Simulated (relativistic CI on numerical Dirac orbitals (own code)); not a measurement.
Level scheme of Ra43+

These numbers are calculated, not measured: Dirac-Coulomb-Breit CI, KLI orbitals optimised for each configuration, model QED, unscaled Slater integrals (own radial code, finite nucleus).

Configurations in the expansion (outside the closed core [Ar] 3d10): 4s2 4p6 4d9, 4s2 4p6 4d8 4f, 4s2 4p5 4d10, 4s 4p6 4d10, 4s2 4p5 4d9 4f, 4s 4p6 4d9 4f, 4s2 4p6 4d8 5s, 4s2 4p6 4d7 4f 5s, 4s2 4p6 4d8 5p, 4s2 4p5 4d9 5s, 4s2 4p6 4d8 5f, 4s2 4p6 4d7 5s 5p, 4p6 4d10 4f, 4s2 4p5 4d9 5d, 4s 4p6 4d9 5s, 4s2 4p6 4d8 6p, 4p6 4d10 5p, 4p6 4d9 4f2, 4p6 4d8 4f3, 4p5 4d10 4f2, 4p5 4d9 4f3, 4p6 4d8 4f2 5s, 4p6 4d10 5s, 4p5 4d10 4f 5s, 4p6 4d9 5s2, 4p6 4d8 4f 5s2, 4p5 4d10 5s2, 4p5 4d9 4f 5s2. Double excitations out of closed p, d and f shells are left out; levels of such configurations are missing from the list, as are those of other unlisted configurations, and high levels can miss mixing partners. These lack a partner that the ground configuration has and come out too high: 4s2 4p6 4d8 5p, 4s2 4p5 4d9 5s, 4s2 4p6 4d8 5f, 4s2 4p5 4d9 5d, 4s2 4p6 4d8 6p.

The lowest level is 4s2 4p6 4d9 2D_5/2, with 100 % of that term; Hund's rules for 4s2 4p6 4d9 give 2D with J = 5/2, in agreement.

| No. | Configuration | Term | J | E (cm⁻¹) | % | Landé g | Lifetime (s) |
| --- | --- | --- | --- | --- | --- | --- | --- |
| 1 | 4s2 4p6 4d9 | 2D | 5/2 | 0 | 100 | 1.194 |  |
| 2 | 4s2 4p6 4d9 | 2D | 3/2 | 348875 | 100 | 0.793 | 1.47e-06 |
| 3 | 4s2 4p6 4d8 4f | 4F° | 5/2 | 2090291 | 28 | 1.135 | 1.37e-09 |
| 4 | 4s2 4p6 4d8 4f | 4P° | 3/2 | 2092308 | 29 | 1.458 | 2.19e-10 |
| 5 | 4s2 4p6 4d8 4f | 4F° | 7/2 | 2107499 | 45 | 1.174 | 1.81e-08 |
| 6 | 4s2 4p6 4d8 4f | 2I° | 13/2 | 2135170 | 43 | 1.069 |  |
| 7 | 4s2 4p6 4d8 4f | 2F° | 5/2 | 2141440 | 37 | 1.119 | 7.40e-10 |
| 8 | 4s2 4p6 4d8 4f | 4G° | 9/2 | 2141778 | 36 | 1.132 | 1.31e-04 |
| 9 | 4s2 4p6 4d8 4f | 4H° | 11/2 | 2157116 | 40 | 1.106 | 6.93e-03 |
| 10 | 4s2 4p5 4d10 | 2P° | 3/2 | 2161007 | 50 | 1.238 | 2.01e-11 |
| 11 | 4s2 4p6 4d8 4f | 2G° | 7/2 | 2176579 | 31 | 1.099 | 1.91e-09 |
| 12 | 4s2 4p6 4d8 4f | 2D° | 3/2 | 2183613 | 47 | 0.935 | 2.98e-10 |
| 13 | 4s2 4p6 4d8 4f | 2H° | 9/2 | 2204559 | 38 | 1.033 | 7.50e-05 |
| 14 | 4s2 4p6 4d8 4f | 4I° | 15/2 | 2209085 | 84 | 1.173 | 1.92e-04 |
| 15 | 4s2 4p6 4d8 4f | 2P° | 1/2 | 2210547 | 43 | 1.185 | 1.29e-09 |
| 16 | 4s2 4p6 4d8 4f | 2P° | 1/2 | 2213695 | 54 | 0.519 | 1.93e-09 |
| 17 | 4s2 4p6 4d8 4f | 2G° | 9/2 | 2218497 | 53 | 1.136 | 7.60e-06 |
| 18 | 4s2 4p6 4d8 4f | 4H° | 13/2 | 2231286 | 70 | 1.176 | 1.50e-04 |
| 19 | 4s2 4p6 4d8 4f | 2F° | 7/2 | 2251632 | 46 | 1.117 | 1.29e-09 |
| 20 | 4s2 4p6 4d8 4f | 2H° | 11/2 | 2257318 | 46 | 1.152 | 6.27e-05 |
| 21 | 4s2 4p6 4d8 4f | 2F° | 5/2 | 2270942 | 42 | 0.986 | 7.09e-09 |
| 22 | 4s2 4p6 4d8 4f | 2G° | 9/2 | 2295538 | 44 | 1.145 | 4.46e-05 |
| 23 | 4s2 4p6 4d8 4f | 4G° | 11/2 | 2318518 | 49 | 1.157 | 4.31e-05 |
| 24 | 4s2 4p6 4d8 4f | 2D° | 5/2 | 2324155 | 37 | 1.040 | 3.68e-10 |
| 25 | 4s2 4p6 4d8 4f | 2D° | 3/2 | 2326902 | 22 | 1.339 | 4.07e-12 |
| 26 | 4s2 4p6 4d8 4f | 2P° | 3/2 | 2334438 | 38 | 1.177 | 2.50e-10 |
| 27 | 4s2 4p6 4d8 4f | 4G° | 7/2 | 2349460 | 32 | 1.065 | 3.87e-12 |
| 28 | 4s2 4p6 4d8 4f | 4F° | 5/2 | 2358702 | 25 | 1.107 | 3.48e-12 |
| 29 | 4s2 4p6 4d8 4f | 2F° | 7/2 | 2388988 | 46 | 1.152 | 3.88e-10 |
| 30 | 4s2 4p6 4d8 4f | 4F° | 3/2 | 2418833 | 78 | 0.523 | 2.84e-09 |

Energies count from the lowest computed level; ° marks odd parity; lifetimes are radiative, by E1, M1, E2, M2, E3 decay to levels of this space only; some are left blank where a channel outside the calculation adds to the decay or the decay crosses a small, uncertain gap.

The mean weight of the leading LS term, summed over parents, in these 30 levels is 48 %, and that of the leading jj configuration (from the same eigenvectors) 87 %, so jj coupling describes them better and the LS labels are nominal.

At this charge energies of transitions that change n are usually good to better than 1 %, and those within a shell (Δn = 0) to a few per cent.

LS names give the leading component of a level, which can be under half, so a name can repeat, a term be missing and a line seem to break the LS rules.

The calculation behind this needed 8.3 s of wall time on one thread of Intel Xeon Platinum 8488C (Sapphire Rapids). The host was shared with other jobs, which can slow a run.
